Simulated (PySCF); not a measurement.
## Polonium: highly charged ions in a basis for the neutral atom

Po⁵⁺ [Xe] 4f14 5d10 6s1, Po⁶⁺ [Xe] 4f14 5d10. All numbers are calculated (PySCF 2.14, a scalar-relativistic core potential, in def2-TZVP with the def2 core potential (60 electrons) (6s5p3d2f, 50 functions)). No spin-orbit coupling, so a gap to NIST mixes the basis error with missing relativistic terms.

Changed run: basis of the neutral atom used for a highly charged ion. This setting is unsound on purpose.

```json
{"species": "Po⁵⁺", "method": "UHF", "sound run (hartree)": "not run", "changed run (hartree)": "-231.53698", "converged": "yes"}
{"species": "Po⁵⁺", "method": "M06-L", "sound run (hartree)": "not run", "changed run (hartree)": "-232.60849", "converged": "yes"}
{"species": "Po⁵⁺", "method": "PBE0", "sound run (hartree)": "not run", "changed run (hartree)": "-232.42160", "converged": "yes"}
{"species": "Po⁶⁺", "method": "UHF", "sound run (hartree)": "not run", "changed run (hartree)": "-228.99702", "converged": "yes"}
{"species": "Po⁶⁺", "method": "M06-L", "sound run (hartree)": "not run", "changed run (hartree)": "-230.02052", "converged": "yes"}
{"species": "Po⁶⁺", "method": "PBE0", "sound run (hartree)": "not run", "changed run (hartree)": "-229.80114", "converged": "yes"}
```

Ionisation energy of Po⁵⁺:

```csv
method,changed run (eV),NIST (eV)
UHF,69.116,69.1 ± 2
M06-L,70.422,69.1 ± 2
PBE0,71.306,69.1 ± 2
```

The contracted functions were made for the neutral atom and can be too rigid for a highly charged ion.

Timing: 16 of the runs behind this (PySCF) needed 0.04 to 2.1 s of wall time each (median 0.83 s), on one thread of Arm Neoverse V2. The hosts were shared with other jobs, which can slow a run. Work shared with other runs, such as the integrals, isn't counted.
